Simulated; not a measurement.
Values are calculated unless marked as measured or tabulated.
The einsteinium ion Es70+, configuration [Ar] 3d10 4s1. Code: a radial shooting solver on a logarithmic mesh with Libxc functionals. Model: Dirac Kohn-Sham, LB94 model potential, spin-unpolarised, spherical densities, finite nucleus; Fermi nuclear charge, rms radius 5.85 fm (estimated from 0.836 A^(1/3) + 0.57 fm).

Radial electron density D(r) = 4 pi r^2 rho(r):

r (bohr),D(r) (e/bohr)
0.001029,35.59
0.001151,40.64
0.001298,46.69
0.001452,52.95
0.001637,60.34
0.001831,67.86
0.002064,76.55
0.002327,85.83
0.002603,94.93
0.002935,105.0
0.003283,114.5
0.003701,124.5
0.004173,133.9
0.004668,142.0
0.005263,149.3
0.005886,154.6
0.006637,158.3
0.007483,159.7
0.00837,158.9
0.009437,155.8
0.01056,151.5
0.0119,145.9
0.01331,140.9
0.01501,137.0
0.01692,135.8
0.01893,138.2
0.02134,144.8
0.02387,154.2
0.02691,166.3
0.03035,177.9
0.03394,185.7
0.03827,188.2
0.0428,184.1
0.04826,173.5
0.05398,160.6
0.06086,148.2
0.06862,141.6
0.07676,143.1
0.08654,151.2
0.0968,160.2
0.1091,164.3
0.1231,156.6
0.1376,137.5
0.1552,107.8
0.1736,77.73
0.1957,49.51
0.2207,29.11
0.2468,17.08
0.2783,9.498
0.3113,5.328
0.3509,2.614
0.3925,1.159
0.4426,0.3906
0.499,0.1007
0.5582,0.02155
0.6293,0.002961
0.7039,0.0003284

D(r) has 3 maxima, at r = 0.00754, 0.0377, 0.108 bohr, and minima at 0.0165, 0.0709 bohr, inside which lie 2.13, 11.00 electrons.

The calculation behind this took 0.1 s of wall time on one thread (processor not recorded).
